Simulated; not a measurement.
Coulomb parameter of the 5f shell of the protactinium ion Pa+ in the model configuration [Rn] 5f3 7s1, as a second difference U = [E(n + 0.5) + E(n - 0.5) - 2 E(n)] / (0.5)^2 with all orbitals relaxed. "Bare": the charge of the atom changes with n. "Screened": the 7s shell takes up the change at fixed total charge, which measures U(5f,5f) + U(7s,7s) - 2 U(5f,7s). Calculated with a radial shooting solver on a logarithmic mesh with Libxc functionals: Dirac Kohn-Sham, PBEsol, spin-unpolarised, spherical densities, point nucleus; open shells are shared between the two j in proportion to 2j + 1.

[
 {"case": "start", "configuration": "[Rn] 5f3 7s1", "E - E(n) (eV)": "0.000"},
 {"case": "bare +0.5", "configuration": "[Rn] 5f3.5 7s1", "E - E(n) (eV)": "-1.807"},
 {"case": "bare -0.5", "configuration": "[Rn] 5f2.5 7s1", "E - E(n) (eV)": "4.082"},
 {"case": "screened +0.5", "configuration": "[Rn] 5f3.5 7s0.5", "E - E(n) (eV)": "1.672"},
 {"case": "screened -0.5", "configuration": "[Rn] 5f2.5 7s1.5", "E - E(n) (eV)": "-1.169"}
]

U(bare) = 9.101 eV, U(screened by 7s) = 2.013 eV.

Run times: 5 timed runs behind this took 0.29 to 0.33 s of wall time each (median 0.31 s), on one thread (processor not recorded).
